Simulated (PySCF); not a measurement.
# Electron correlation in Cl⁻ (chlorine, charge -1)

[Ar], closed-shell 1S. All numbers are calculated (PySCF 2.14, the spin-free X2C one-electron Hamiltonian (Gaussian nucleus), in aug-cc-pCVTZ-DK). Frozen: 1s2; 16 electrons correlated.

```
  level  correlation energy (mhartree)
   CCSD                        -525.08
    (T)                         -12.19
CCSD(T)                        -537.27
```

Diagnostics: T1 = 0.0044, D1 = 0.0092, largest double amplitude 0.029.

Q: Is a single reference adequate?

A: Yes: T1 lies below 0.03 and no double amplitude reaches 0.07.
